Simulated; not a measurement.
Worked example: SiH(CH3)2Br + C3H4F → SiH(CH3)2 + C3H4BrF

Species: SiH(CH3)2Br, singlet; C3H4F `[H]/[C]=C/CF`, doublet; SiH(CH3)2, doublet; C3H4BrF `FC/C=C\Br`, singlet. A radical takes Br: the energy is the difference in strength between the Si–Br bond broken and the C–Br bond made.

Shapes, held fixed at every level: PBE0-D4/def2-TZVP. Flexible molecules stand in one conformer, not always the lowest. Programs: an electronic-structure code. Electronic energies: no zero-point or thermal term.

At B2PLYP/def2-TZVPP; 1 Eh = 2625.50 kJ/mol:

| species | energy (Eh) |
| --- | --- |
| SiH(CH3)2Br | -2943.604349 |
| C3H4F | -216.377680 |
| SiH(CH3)2 | -369.716745 |
| C3H4BrF | -2790.238281 |

**Question.** Work out ΔE of the reaction at this level.

**Answer.** 
1. Products less reactants: (-369.716745) + (-2790.238281) − [(-2943.604349) + (-216.377680)] = 0.027003 Eh = +70.9 kJ/mol.

Other levels give +65.9 (PBE0-D4/def2-TZVPP) to +118.6 kJ/mol (HF/def2-TZVPP). No measured value is set beside it here. Spin contamination: C3H4F (⟨S²⟩ up to 0.93). Open shells run unrestricted. Relativity is left out for Br. Outer-core shells of Br are correlated, in sets that cover them unevenly.

Cost: 30 timed runs behind this (inputs of 8 to 11 atoms) took 2.5 s to 11 min of wall time each (median 7.3 s), on 2 to 4 threads of various AMD EPYC, Arm Neoverse and Intel Xeon processors (where recorded), plus one NVIDIA H100 GPU for one of the runs. Some hosts and some GPUs were shared with other jobs. The program was a development build.
